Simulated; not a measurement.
The numbers below are computed, except where a source is named.
Au+, 78 electrons, occupied as [Kr] 4d10 4f14 5s1 5p6 5d10 6d1 (not the ground configuration).

Level of theory: Dirac Kohn-Sham, BLYP, spin-unpolarised, spherical densities, finite nucleus; open shells fill j = l - 1/2 first; Fermi nuclear charge, rms radius 5.4371 fm (a radial shooting solver on a logarithmic mesh with Libxc functionals).

Energy parts (hartree):
| part | energy |
|---|---|
| total | -19040.1178 |
| kinetic | 21857.8903 |
| electron-nucleus | -47887.7350 |
| Hartree | 7355.3822 |
| exchange-correlation | -365.6553 |

Orbitals (lengths in bohr, moments of r in powers of bohr; r(90%) holds 90 % of the orbital's charge):
orbital  occ.  eigenvalue (hartree)  r(90%)  small-component weight
1s1/2       2             -2963.438  0.0308                9.00e-02
2s1/2       2             -523.1160   0.110                2.06e-02
2p1/2       2             -501.8548  0.0967                2.07e-02
2p3/2       4             -434.3797   0.108                1.84e-02
3s1/2       2             -124.0291   0.270                6.88e-03
3p1/2       2             -114.4279   0.261                6.83e-03
3p3/2       4             -99.53938   0.283                6.17e-03
3d3/2       4             -83.52877   0.256                6.05e-03
3d5/2       6             -80.32829   0.263                5.87e-03
4s1/2       2             -27.50266   0.584                2.33e-03
4p1/2       2             -23.40067   0.595                2.24e-03
4p3/2       4             -19.82830   0.643                1.98e-03
4d3/2       4             -13.09969   0.674                1.78e-03
4d5/2       6             -12.43408   0.691                1.72e-03
4f5/2       6              -3.80169   0.792                1.35e-03
4f7/2       8              -3.66107   0.803                1.32e-03
5s1/2       1              -4.66817    1.32                5.95e-04
5p1/2       2              -3.32438    1.44                5.12e-04
5p3/2       4              -2.70043    1.58                4.34e-04
5d3/2       4              -0.89176    2.21                2.50e-04
5d5/2       6              -0.82586    2.30                2.33e-04
6d3/2       1              -0.14606    8.54                1.55e-05
6d5/2       0              -0.14305    8.70                1.52e-05

The highest occupied level is 6d3/2 at -3.974 eV. The density falls to 0.001 e/bohr^3 at r = 4.21 bohr.

The run behind this took 0.2 s on one thread (processor not recorded).
